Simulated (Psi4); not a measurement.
C3H3, doublet (typed; the unrestricted solution is spin-contaminated), at a GFN2-xTB geometry; CCSD/6-31G run with Psi4 1.11.

This input is right and runs as meant.

Psi4 was given this input:
```
memory 2 GB

molecule mol {
0 2
C     0.001759   -0.000791    0.334463
C     0.008043   -0.003618    1.529031
C    -0.005905    0.002656   -1.122681
H     0.039968    1.030221   -1.479448
H     0.857477   -0.551204   -1.487490
H    -0.920825   -0.468500   -1.477940
}

set {
  basis 6-31g
  reference uhf
}

energy('ccsd')
print_variables()
```

It converges to -115.42390 Eh.

Edit:
```diff
 molecule mol {
-0 2
+0 4
```

**Question.** What does the program do after this edit?

**Answer.** The multiplicity was typed as 4. The run stops with an error: `Fatal Error: Coupled Cluster wave function not converged.`.

Edit:
```diff
+units bohr
 }
```

**Question.** What does the program do after this edit?

**Answer.** Units bohr was typed over coordinates in ångström. The run ends without an error, but with the wrong result: -109.77123 Eh against -115.42390 Eh for the correct input (5.65 Eh). Signs: nuclear repulsion 100.92 Eh in place of 53.40 Eh; <S^2> 0.75 in place of 1.13.

Edit:
```diff
 0 2
-C     0.001759   -0.000791    0.334463
-C     0.008043   -0.003618    1.529031
-C    -0.005905    0.002656   -1.122681
-H     0.039968    1.030221   -1.479448
-H     0.857477   -0.551204   -1.487490
-H    -0.920825   -0.468500   -1.477940
+C     0.00175930   -0.00079138    0.33446282
+C     0.00804284   -0.00361788    1.52903105
+C    -0.00590540    0.00265640
+H     0.03996787    1.03022063   -1.47944750
+H     0.85747672   -0.55120368   -1.48748952
+H    -0.92082503   -0.46849982   -1.47793980
 }
```

**Question.** What does the program do after this edit?

**Answer.** The z coordinate of atom 3 was lost. The program stops before any SCF cycle: `qcelemental.exceptions.MoleculeFormatError: Unprocessable Molecule remnants under [psi4, xyz, xyz+, psi4+]:`.

Edit:
```diff
 0 2
-C     0.001759   -0.000791    0.334463
-C     0.008043   -0.003618    1.529031
-C    -0.005905    0.002656   -1.122681
-H     0.039968    1.030221   -1.479448
-H     0.857477   -0.551204   -1.487490
-H    -0.920825   -0.468500   -1.477940
+C     0.00332460   -0.00149549    0.63204313
+C     0.01519876   -0.00683680    2.88944992
+C    -0.01115959    0.00501987   -2.12155975
+H     0.07552833    1.94683484   -2.79575059
+H     1.62039616   -1.04162399   -2.81094781
+H    -1.74010712   -0.88533635   -2.79290145
 }
```

**Question.** Predict the outcome of the edited job.

**Answer.** Coordinates in bohr were typed where the program reads ångström. The run doesn't converge: `Could not converge SCF iterations in 100 iterations.`.
